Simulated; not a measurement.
C$_{2}$H$_{6}$F$_{2}$Ge (`C[C](F)(F)[GeH3]`). Total charge 0; spin multiplicity 1. The structure was optimised at the PBE0-D4/def2-TZVP level.

```xyz
11

C    -1.025   -1.011    0.262
C    -0.010    0.017    0.671
F     0.915   -0.574    1.494
F    -0.630    0.976    1.431
Ge    0.969    0.933   -0.817
H    -1.797   -0.551   -0.356
H    -1.487   -1.434    1.157
H    -0.544   -1.809   -0.304
H    -0.057    1.647   -1.708
H     1.947    1.938   -0.201
H     1.720   -0.130   -1.631
```

Q: What is the dipole moment at PBE/def2-TZVPP? (Estimate.)

A: the program gave: 1.84 D, with components (-0.61, -0.68, -1.60) D in this frame, pointing from negative to positive charge.

Q: And with r2SCAN, B3LYP, ωB97M-V? (An estimate is asked.)

A: the program gave: r2SCAN 1.94 D, B3LYP 2.02 D, ωB97M-V 2.03 D.

Q: Give the Mulliken charges with PBE, r2SCAN, ωB97M-V in def2-TZVPP. (Estimate.)

A: The calculation gave: 
```json
{"atom": "C1", "PBE": "-0.25", "r2SCAN": "-0.15", "ωB97M-V": "-0.29"}
{"atom": "C2", "PBE": "0.23", "r2SCAN": "0.30", "ωB97M-V": "0.23"}
{"atom": "F3", "PBE": "-0.17", "r2SCAN": "-0.21", "ωB97M-V": "-0.20"}
{"atom": "F4", "PBE": "-0.17", "r2SCAN": "-0.21", "ωB97M-V": "-0.20"}
{"atom": "Ge5", "PBE": "0.05", "r2SCAN": "0.08", "ωB97M-V": "0.03"}
{"atom": "H6", "PBE": "0.10", "r2SCAN": "0.07", "ωB97M-V": "0.12"}
{"atom": "H7", "PBE": "0.10", "r2SCAN": "0.06", "ωB97M-V": "0.12"}
{"atom": "H8", "PBE": "0.10", "r2SCAN": "0.07", "ωB97M-V": "0.12"}
{"atom": "H9", "PBE": "0.00", "r2SCAN": "-0.01", "ωB97M-V": "0.02"}
{"atom": "H10", "PBE": "0.01", "r2SCAN": "0.00", "ωB97M-V": "0.03"}
{"atom": "H11", "PBE": "0.00", "r2SCAN": "-0.01", "ωB97M-V": "0.02"}
```

B3LYP here is the variant with VWN-RPA as its local correlation; programs differ in this.

Wall times of runs on this molecule (11 atoms): PBE0-D4/def2-TZVPP single point, 3.6 s; wB97M-V/def2-TZVPP single point, 13 s; PBE0-D4/def2-TZVP relaxation, 30 s. They ran on 4 threads of Arm Neoverse V2. The hosts were shared, so the times are rough. The program was a development build.
